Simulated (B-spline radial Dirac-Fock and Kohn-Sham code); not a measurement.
# EELS cross sections of the Fr O2 (5p1/2) edge

System: neutral francium, [Rn] 7s1. Method: the first Born approximation with generalised oscillator strengths from a Dirac-Hartree-Slater potential (longitudinal and transverse terms; continuum final states only, so no white lines or fine structure). Computed with a radial finite-basis atomic code. The edge is taken at 182.0 eV (tabulated value).

The run's input, task.json:

```json
{"items": [{
  "Z": 87,
  "q": 0,
  "cfg": [[1, 0, 2], [2, 0, 2], [2, 1, 6], [3, 0, 2], [3, 1, 6], [3, 2, 10], [4, 0, 2], [4, 1, 6], [4, 2, 10], [4, 3, 14], [5, 0, 2], [5, 1, 6], [5, 2, 10], [6, 0, 2], [6, 1, 6], [7, 0, 1]],
  "A": 223,
  "rrms": 5.6951,
  "do": "eels",
  "beams": [[60, 10], [60, 20], [60, 50], [60, 100], [80, 5], [80, 20], [100, 100], [120, 10], [120, 20], [120, 50], [200, 5], [200, 10], [300, 5], [300, 50]],
  "edges": {"O2": 182.0}
}]}
```

Launch: `python xray2_run.py task.json out`

Edge shape dσ/dE in barn per eV:

```tsv
E − edge (eV)	60 kV, 100 mrad	120 kV, 10 mrad	300 kV, 50 mrad
1	244	80.6	92.4
3	358	86.3	128
6	743	124	255
10	345	69.7	121
15	262	54.7	92.9
20	228	46.8	81.0
30	183	35.6	64.8
40	151	27.8	53.7
50	130	22.1	46.0
65	108	16.1	38.1
80	92.3	12.0	32.5
100	76.4	8.44	26.8
125	60.6	5.76	21.3
150	48.0	4.14	16.9
200	30.8	2.45	11.1
250	21.0	1.65	7.70
300	15.1	1.20	5.71
```

For the first setting the maximum lies 6 eV above the edge. The intensity 300 eV above the edge is 2.0 % of the maximum.
